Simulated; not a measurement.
A set of 12 reactions (ligand exchange), with CCSD(T)/CBS values in kJ/mol:

| reaction | ΔE |
| --- | --- |
| `F[CH2][AlH][GeH3]` + CH₃OH → `C[O][AlH][CH2]F` + GeH₄ | -110.2 |
| `BB[SiH3]` + `C[SiH2]O` → `C[SiH2]OB[SiH3]` + BH₃ | -120.9 |
| `O[Si]1(F)CS1` + NH₃ → `N[Si]1(F)CS1` + H₂O | 34.4 |
| `C/C=C\[S][AlH2]` + `CC(C)N` → `CC(C)[NH][AlH2]` + `C/C=C/S` | 18.4 |
| `[NH2][Al]([F])[Br]` + H₂Te → `[NH2][Al]([F])[TeH]` + HBr | 45.9 |
| `[OH][GeH]([Cl])[CH2]Cl` + CH₃NH₂ → `C[NH][GeH]([OH])[Cl]` + `CCl` | -36.6 |
| `CO[SiH](N)Br` + `O[SiH3]` → `CO[SiH](N)O[SiH3]` + HBr | -27.8 |
| `C[SiH](F)[SiH2]F` + CH₃NH₂ → `CN[SiH](C)F` + `F[SiH3]` | -93.8 |
| `OB(F)Br` + HBr → `OB(Br)Br` + H–F | 62.4 |
| `N=C(F)O[SiH3]` + `N=CS` → `[SiH3]/N=C\S` + `N=C(O)F` | 27.9 |
| `[CH3][AlH][SnH2][SiH3]` + `O[SiH](O)S` → `O[SiH](O)S[SiH3]` + `[CH3][AlH][SnH3]` | -28.8 |
| `C/N=C\B1C[SiH2]1` + HBr → `BrB1C[SiH2]1` + `C=NC` | -79.0 |

Program: an electronic-structure code. Geometries: PBE0-D4/def2-TZVP. ΔE: electronic, gas phase. CCSD(T)/CBS adds triple-zeta CCSD(T) − MP2 to the extrapolated MP2 energy (def2 sets, frozen cores). This one scheme is used for every species. Double bonds are as drawn, so ΔE can hold a change between cis and trans. DFT in def2-TZVPP. B3LYP here is the variant with VWN-RPA as its local correlation; programs differ in this. def2 core potentials past Kr. For Br, Ge, Sn, Te outer-core shells are correlated without core-valence functions, which leaves a few kJ/mol of doubt a bond. Scalar relativity is left out up to krypton. One conformer a species, not always the lowest.

Give the mean, mean absolute and largest difference (level minus CCSD(T)/CBS, kJ/mol) for: PBE-D4, PBE0-D4, ωB97X-V, B2PLYP, PBE, r2SCAN, B3LYP, HF/def2-TZVPP, SCS-MP2/def2-TZVPP, CCSD/def2-TZVPP, CCSD(T)/def2-TZVPP, HF/def2-QZVPP, SCS-MP2/def2-QZVPP, HF/CBS(def2). (Estimate.)

Computed: 
```json
{"level": "PBE-D4", "mean": "5.6", "mean absolute": "8.7", "largest": "21.6"}
{"level": "PBE0-D4", "mean": "4.3", "mean absolute": "6.4", "largest": "14.1"}
{"level": "ωB97X-V", "mean": "1.2", "mean absolute": "3.1", "largest": "11.4"}
{"level": "B2PLYP", "mean": "-0.9", "mean absolute": "4.3", "largest": "12.4"}
{"level": "PBE", "mean": "6.7", "mean absolute": "9.5", "largest": "24.8"}
{"level": "r2SCAN", "mean": "3.3", "mean absolute": "5.5", "largest": "16.4"}
{"level": "B3LYP", "mean": "1.3", "mean absolute": "6.1", "largest": "-19.1"}
{"level": "HF/def2-TZVPP", "mean": "-2.9", "mean absolute": "13.0", "largest": "31.2"}
{"level": "SCS-MP2/def2-TZVPP", "mean": "-3.7", "mean absolute": "5.6", "largest": "-12.3"}
{"level": "CCSD/def2-TZVPP", "mean": "-0.8", "mean absolute": "4.3", "largest": "10.6"}
{"level": "CCSD(T)/def2-TZVPP", "mean": "-0.7", "mean absolute": "2.8", "largest": "6.6"}
{"level": "HF/def2-QZVPP", "mean": "-3.3", "mean absolute": "13.7", "largest": "32.2"}
{"level": "SCS-MP2/def2-QZVPP", "mean": "-3.5", "mean absolute": "4.4", "largest": "-11.0"}
{"level": "HF/CBS(def2)", "mean": "-3.3", "mean absolute": "13.8", "largest": "32.4"}
```

The largest T1 diagnostic in the set is 0.015, for `[SiH3]/N=C\S` (customary mark 0.02).

CCSD(T)/CBS is a level of theory with its own doubt, and the functionals carry their triple-zeta basis error, so these figures describe this set and don't rank the functionals.

Wall times of runs on species here (2 to 15 atoms): PBE-D4/def2-TZVPP single point (44 runs), 0.2 to 6 s each on 2 to 4 threads, plus one NVIDIA H100 GPU for one of the runs; PBE0-D4/def2-TZVPP single point (44 runs), 0.15 to 7.5 s each on 2 to 4 threads, plus one NVIDIA H100 GPU for one of the runs; CCSD(T)/def2-QZVPP single point (12 runs), 0.75 to 87 s each on 2 threads, plus one NVIDIA H100 GPU for 2 of the runs; MP2/def2-QZVPP single point (32 runs), 4.3 to 57 s each on 2 to 4 threads, plus one NVIDIA H100 GPU for 3 of the runs; CCSD(T)/def2-TZVPP single point (44 runs), 0.25 s to 17 min each on 2 to 4 threads, plus one NVIDIA H100 GPU for 3 of the runs; PBE0-D4/def2-TZVP vibrational analysis (33 runs), 0.8 s to 4.3 min each on 2 to 4 threads. They ran on various AMD EPYC, Arm Neoverse and Intel Xeon processors (where recorded). Some hosts and some GPUs were shared, so the times are rough. The program was a development build.
